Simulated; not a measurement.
Computed with an electronic-structure code on PBE0-D4/def2-TZVP structures; ΔE is electronic, products minus reactants. CCSD(T)/CBS adds triple-zeta CCSD(T) − MP2 to the extrapolated MP2 energy (def2 sets, frozen cores). One conformer a species, not always the lowest.

`CC[SiH](O)O` + `C=CC(=O)O` → `C=CC(=O)OCC` + `O[SiH2]O`  (substitution at a C–Si bond)

`CC[SiH](O)O`:

Z-matrix (Å, degrees):
```
C
C 1 1.527
H 1 1.093 2 111.6
H 1 1.092 2 111.1 3 120.4
H 1 1.094 2 111.4 3 -120.0
Si 2 1.859 1 113.7 3 179.2
H 2 1.096 1 110.7 3 57.7
H 2 1.097 1 110.2 3 -59.2
O 6 1.648 2 105.3 1 59.4
O 6 1.646 2 112.8 1 -177.9
H 6 1.485 2 112.8 1 -61.2
H 9 0.958 6 117.5 2 -173.1
H 10 0.958 6 117.5 2 -55.6
```

`C=CC(=O)O`:

Cartesian coordinates in Å:
```
C -0.240 -0.555 -1.327
C -0.133 0.523 -0.561
C 0.155 0.483 0.884
O 0.250 1.464 1.574
O 0.304 -0.761 1.373
H -0.453 -0.469 -2.386
H -0.117 -1.550 -0.918
H -0.253 1.525 -0.955
H 0.486 -0.659 2.317
```

`C=CC(=O)OCC`:

Z-matrix (Å, degrees):
```
C
C 1 1.509
O 1 1.433 2 111.4
H 1 1.091 2 111.1 3 -121.5
H 1 1.091 2 111.4 3 116.3
H 2 1.092 1 110.8 3 -56.6
H 2 1.091 1 110.7 3 64.5
H 2 1.093 1 109.7 3 -176.1
C 3 1.340 1 116.3 2 -84.3
C 9 1.479 3 110.5 1 179.5
O 9 1.204 3 124.1 1 -0.7
C 10 1.325 9 120.6 3 179.7
H 10 1.084 9 117.0 3 -0.3
H 12 1.084 10 120.1 9 0.0
H 12 1.083 10 121.6 9 -180.0
```

`O[SiH2]O`:

Cartesian coordinates in Å:
```
O 1.027 1.010 0.164
Si -0.172 -0.088 0.387
O -0.655 -0.820 -1.000
H 1.881 0.686 -0.125
H 0.273 -1.211 1.244
H -1.269 0.702 0.994
H -1.085 -0.279 -1.664
```

```json
{"level": "HF/def2-TZVPP", "ΔE (kcal/mol)": "13.8"}
{"level": "MP2/def2-QZVPP", "ΔE (kcal/mol)": "17.1"}
```

What does CCSD(T)/CBS give? (Best estimate.)

Computed: +16.3 kcal/mol. The listed levels differ from it by -2.5, 0.8 kcal/mol.

Largest T1 diagnostic among the species: 0.015.

In def2-TZVPP, CCSD(T) changes the Hartree–Fock value by +1.9 kcal/mol (the triples alone add −0.2 kcal/mol) and MP2 changes it by +2.9 kcal/mol.

CCSD(T)/CBS has its own doubt, a few kJ/mol and more with outer-core shells, so smaller differences from it don't rank the levels.

Wall times of runs on species here (7 to 15 atoms): PBE0-D4/def2-TZVPP single point (4 runs), 0.65 to 3.6 s each on 2 to 4 threads, plus one NVIDIA H100 GPU for one of the runs; MP2/def2-QZVPP single point (4 runs), 4.9 to 43 s each on 2 to 4 threads, plus one NVIDIA H100 GPU for one of the runs; CCSD(T)/def2-TZVPP single point (4 runs), 8.5 s to 5 min each on 2 to 4 threads, plus one NVIDIA H100 GPU for one of the runs; PBE0-D4/def2-TZVP vibrational analysis (3 runs), 27 s to 3.3 min each on 4 threads. They ran on various AMD EPYC and Arm Neoverse processors (where recorded). Some hosts and some GPUs were shared with other jobs. The program was a development build.
